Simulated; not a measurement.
Reactions of `CB[SiH2]BC`.

Calculated with an electronic-structure code (gas phase, PBE0-D4/def2-TZVP geometries, no zero-point term in ΔE). CCSD(T)/CBS adds triple-zeta CCSD(T) − MP2 to the extrapolated MP2 energy (def2 sets, frozen cores). DFT in def2-TZVPP. Each species was taken in one conformer, which may not be the lowest.

```tsv
reaction	HF/CBS(def2) (kJ/mol)	ωB97X-V (kJ/mol)	MP2/CBS(def2) (kJ/mol)	CCSD(T)/CBS(def2) (kJ/mol)
`CB[SiH2]BC` + `CC[SiH2]O` → `CB[SiH2]CC` + `CB[SiH2]O`	17	19	23	22
`CB[SiH2]BC` + `N[SiH](N)S` → `CB[SiH2]S` + `CB[SiH](N)N`	29	33	35	34
`CB[SiH2]BC` + `OB[CH2][AlH2]` → `CB[SiH2][AlH2]` + `CBCBO`	-25	-26	-24	-26
`CB[SiH2]BC` + `O[SiH2]F` → `CBO[SiH2]F` + `CB[SiH3]`	-178	-153	-154	-151
`CB[SiH2]BC` + `OB([SiH3])Cl` → `CBB([SiH3])Cl` + `CB[SiH2]O`	44	58	55	57
`CB[SiH2]BC` + `NCF` → `CBNCF` + `CB[SiH3]`	-161	-148	-152	-148
`CB[SiH2]BC` + `CC(O)F` → `CBC(C)F` + `CB[SiH2]O`	-140	-124	-138	-128
```

Largest T1 diagnostic: 0.014, for `CB[SiH2][AlH2]`.

Wall-clock times of runs on species here: PBE0-D4/def2-TZVP vibrational analysis (12 runs), 32 s to 9.6 min each. They ran on 2 to 4 threads of various Arm Neoverse and Intel Xeon processors (where recorded). Some shared hosts; development build.
